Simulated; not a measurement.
Reactions of `BC1CC1`.

Gas-phase electronic energies from the program, PBE0-D4/def2-TZVP geometries. CBS: MP2 limit from def2 TZ/QZ plus the TZ coupled-cluster correction, frozen cores. This one scheme is used for every species, atoms too. Functionals use def2-TZVPP. Open shells (•) are unrestricted, without spin–orbit coupling. Spin–orbit coupling would lower the free atoms: a little for B, C. Each species was taken in one conformer, which may not be the lowest.

```tsv
reaction	MP2/CBS(def2) (kJ/mol)	PBE0-D4 (kJ/mol)	ωB97X-V (kJ/mol)	HF/CBS(def2) (kJ/mol)	CCSD(T)/CBS(def2) (kJ/mol)
`BC1CC1` → B• + 3 C• + 7 H•	4356	4358	4324	3307	4297
`BC1CC1` + H₂ → `C1CC1` + BH₃	23	19	12	-15	17
`BC1CC1` + `NC(F)S` → `BNC(F)S` + `C1CC1`	-107	-107	-109	-105	-108
`BC1CC1` + `C=C(S)Cl` → `BSC(=C)Cl` + `C1CC1`	-70	-74	-69	-60	-69
`BC1CC1` + CH₃NH₂ → `NCC1CC1` + BH₃	60	64	56	54	59
`BC1CC1` → `[BH2]`• + `[CH]1CC1`•	528	499	510	382	512
`BC1CC1` + `[OH][AlH][CH2]S` → `B[O][AlH][CH2]S` + `C1CC1`	-105	-108	-112	-131	-108
`BC1CC1` + `C[Si](O)(O)O` → `BO[Si](C)(O)O` + `C1CC1`	-102	-104	-109	-122	-105
`BC1CC1` + `CO[SiH2]N` → `BN[SiH2]OC` + `C1CC1`	-100	-103	-105	-110	-103
`BC1CC1` + `COCN` → `BNCOC` + `C1CC1`	-113	-115	-116	-120	-115
```

Largest T1 diagnostic: 0.014, for B•.

Wall times of runs on species here: PBE0-D4/def2-TZVP vibrational analysis (12 runs), 0.15 s to 2.6 min each. They ran on 2 to 4 threads of various AMD EPYC and Arm Neoverse processors (where recorded). Some shared hosts; development build.
